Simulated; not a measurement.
Coulomb parameter of the 3d shell of the iron ion Fe+ in the model configuration [Ar] 3d4.5 4s1 4p1.5, as a second difference U = [E(n + 0.5) + E(n - 0.5) - 2 E(n)] / (0.5)^2 with all orbitals relaxed. "Bare": the charge of the atom changes with n. "Screened": the 4p shell takes up the change at fixed total charge, which measures U(3d,3d) + U(4p,4p) - 2 U(3d,4p). All-electron calculation, Dirac Kohn-Sham, PBE, spin-unpolarised, spherical densities, point nucleus; open shells are shared between the two j in proportion to 2j + 1. Program: a radial shooting solver on a logarithmic mesh with Libxc functionals. Estimate both.

Answer. U(bare) = 16.195 eV, U(screened by 4p) = 6.016 eV, against the Slater integral F0(3d,3d) = 25.474 eV with frozen orbitals.

Timing: 5 timed runs behind this took 0.11 to 0.12 s of wall time each (median 0.11 s), on one thread (processor not recorded).
